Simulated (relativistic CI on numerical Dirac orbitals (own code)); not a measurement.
**Hyperfine structure of Th LXXXI, mass number 229**

Computed by Dirac-Coulomb-Breit CI, KLI orbitals optimised for each configuration, QED by a radiative potential, unscaled Slater integrals (own radial code, finite nucleus).

CI space (outside the closed core 1s2): 2s²2p⁶, 2s²2p⁵3s, 2s²2p⁵3p, 2s²2p⁵3d, 2s2p⁶3s, 2s2p⁶3p, 2s2p⁶3d, 2s²2p⁵4s, 2s²2p⁵4p, 2s²2p⁵4d, 2s²2p⁵4f, 2s²2p⁴3s², 2s²2p⁴3s3p, 2s²2p⁴3s3d, 2s²2p⁴3p², 2s2p⁶4s. Levels of other configurations are missing.

Nuclear spin I = 5/2, μ = 0.46 μN, Q = 3.11 b (tables of Stone and Pyykkö). The electronic factors are computed for point nuclear moments, without core polarisation or the Bohr-Weisskopf and QED corrections.

| Level | E (10³ cm⁻¹) | A (GHz) | B (GHz) |
| --- | --- | --- | --- |
| 2s²2p⁵3s ³P°2 | 99358 | 1018 | -9960 |
| 2s²2p⁵3s ¹P°1 | 99450 | -445.7 | -4930 |
| 2s²2p⁵3p ³D2 | 101029 | 497.1 | -9940 |
| 2s²2p⁵3p ³D3 | 108910 | 185.3 | -6890 |
| 2s²2p⁵3p ¹P1 | 108919 | 186.3 | 2710 |
| 2s²2p⁵3p ³P2 | 109054 | 185.3 | -2.89 |
| 2s²2p⁵3d ³F°3 | 110647 | 166.4 | -9430 |
| 2s²2p⁵3d ³P°1 | 110665 | 162.6 | 3690 |

Levels with J = 0, under 50 % of one LS term, or S terms without an open s electron are left out. Small factors come from cancelling terms and can be off by tens of per cent or more.

At this charge energies of transitions that change n are usually good to better than 1 %, and those within a shell (Δn = 0) to a few per cent.

**Question.** Give the hyperfine levels of 2s²2p⁵3s ³P°2 relative to its centre of gravity.

**Answer.** With K = F(F + 1) − I(I + 1) − J(J + 1), E = AK/2 + B[¾K(K + 1) − I(I + 1)J(J + 1)]/[2I(2I − 1)J(2J − 1)]: F = 1/2: -14100, F = 3/2: -8090, F = 5/2: -565.7, F = 7/2: 4741, F = 9/2: 2602 GHz.

LS names give the leading component of a level, which can be under half, so a name can repeat, a term be missing and a line seem to break the LS rules.

Cost: the calculation behind this took 0.65 s (wall time) on one thread (processor not recorded).
